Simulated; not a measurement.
CH3FSeSi (`F[SiH]1C[Se]1`). The species carries charge 0 and has multiplicity 1. Geometry: relaxed with PBE0-D4/def2-TZVP.

```xyz
7

F     0.376    1.686    1.284
Si    0.655    0.542    0.216
C    -0.749   -0.469   -0.356
Se    0.534   -1.577    0.793
H     1.706    1.028   -0.692
H    -1.716   -0.367    0.127
H    -0.805   -0.843   -1.372
```

Q: What is the dipole moment at B3LYP/def2-TZVPP? (Estimate.)

A: The calculation gave: 1.59 D, with components (-0.34, 0.35, -1.51) D in this frame, pointing from negative to positive charge.

Q: And with PBE, r2SCAN, ωB97M-V? (Best estimate.)

A: Computed: PBE 1.49 D, r2SCAN 1.61 D, ωB97M-V 1.59 D.

Q: Give the Mulliken charges with B3LYP, r2SCAN, PBE in def2-TZVPP. (Best estimate.)

A: Computed: 
```json
{"atom": "F1", "B3LYP": "-0.31", "r2SCAN": "-0.31", "PBE": "-0.26"}
{"atom": "Si2", "B3LYP": "0.55", "r2SCAN": "0.57", "PBE": "0.47"}
{"atom": "C3", "B3LYP": "-0.33", "r2SCAN": "-0.27", "PBE": "-0.29"}
{"atom": "Se4", "B3LYP": "-0.15", "r2SCAN": "-0.17", "PBE": "-0.13"}
{"atom": "H5", "B3LYP": "-0.06", "r2SCAN": "-0.06", "PBE": "-0.05"}
{"atom": "H6", "B3LYP": "0.14", "r2SCAN": "0.12", "PBE": "0.14"}
{"atom": "H7", "B3LYP": "0.14", "r2SCAN": "0.12", "PBE": "0.13"}
```

B3LYP here is the variant with VWN-RPA as its local correlation; programs differ in this.

Wall times of runs on this molecule (7 atoms): PBE0-D4/def2-TZVPP single point, 4.1 s; B97M-V/def2-TZVPP single point, 13 s; wB97M-V/def2-TZVPP single point, 16 s; PBE0-D4/def2-TZVP relaxation, 40 s; PBE0-D4/def2-TZVP vibrational analysis, 2.2 min. They ran on 2 threads of Arm Neoverse V1. The hosts were shared, and the program was a development build.
